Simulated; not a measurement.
A geometry optimisation was started from the structure below. Hf(OH)3 (intended: SMILES [OH][Hf]([OH])[OH]), every atom displaced at random, sigma 0.40 A.

```xyz
7

Hf    -0.0551    -0.6639     0.1603
O      1.8559    -0.1835    -0.8766
H      2.0269     0.6852    -2.4770
O     -0.1674    -1.0466     2.1233
H     -0.9695    -1.1502     2.8486
O     -1.1141     1.2121    -0.2734
H     -1.5768     1.1469    -1.5054
```
Charge 0, spin multiplicity 2.

Q: Where does a relaxation with PBE0/def2-TZVP with def2 ECPs, unrestricted as run take it?

A: After 13 energy evaluations the energy has fallen by 187.4 kcal/mol and it returns to the intended bonding of Hf(OH)3. Against the start: Newly counted as bonds: O2–H3 (1.83 → 0.95 Å), O6–H7 (1.32 → 0.95 Å). The end point (C3h): minimum.

Final geometry:
Distances (Å): Hf1–O2 1.924, Hf1–O4 1.924, Hf1–O6 1.924, O2–H3 0.951, O4–H5 0.951, O6–H7 0.951; angles (°): O2–Hf1–O4 120.0, O2–Hf1–O6 120.0, O4–Hf1–O6 120.0, Hf1–O2–H3 173.4, Hf1–O4–H5 173.1, Hf1–O6–H7 173.3.

At the end point <S²> = 0.75. Spin–orbit coupling is left out, which matters for heavy atoms. The multiplicity was held at 2; other spin states were not compared, and one may lie lower. Bonds are judged by distance (1.2 times the sum of covalent radii, 1.32 for bridging hydrogen, 1.5 where pieces are held stiffly; atoms across a flat four-ring of two O, N, S or halogen bridges, and doubly bridged s-block atoms, are not joined).
